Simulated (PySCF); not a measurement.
H3O2 (SMILES O[OH2+]), charge +1, singlet, at a GFN2-xTB geometry, with bond 4-2 at 1.8 times its length.

PySCF was given this input:
```python
from pyscf import gto, scf, dft

mol = gto.M(
    atom='''
O     0.13464923    0.56165021   -0.32045018
O    -0.15653641   -0.64820873    0.35880197
H     1.08363793    0.77080803   -0.07973702
H    -0.63947285   -1.85193612   -0.84264320
H    -0.48370607    1.23860633    0.08159027
''',
    basis='6-31g',
    charge=1,
    verbose=3,
)

mf = dft.RKS(mol)
mf.xc = 'b3lyp'
mf.kernel()
mo_i, mo_e, stable_i, stable_e = mf.stability(internal=True, external=True, return_status=True, nroots=6, tol=1e-6)
print('internally stable:', stable_i, ' externally stable:', stable_e)
if not stable_e:
    umf = mf.to_uhf() if not hasattr(mf, 'xc') else mf.to_uks()
    umf.scf_summary = {}
    umf.kernel(umf.make_rdm1(mo_e, umf.mo_occ))
```

The values below are for the closed-shell RKS solution. At this stretched bond it is unstable towards a spin-unrestricted one, and the UKS run that followed fell back to the closed shell, so a lower broken-symmetry solution was not reached.

**Question.** What is the computed HOMO energy (B3LYP/6-31G (PySCF))?

**Answer.** -15.76 eV

**Question.** Estimate the number of basis functions that B3LYP/6-31G returns for this input.

**Answer.** 24

**Question.** Give the total energy at the level B3LYP/6-31G.

**Answer.** -151.6363 Eh

**Question.** What is the computed nuclear repulsion energy (B3LYP/6-31G)?

**Answer.** 41.4017 Eh
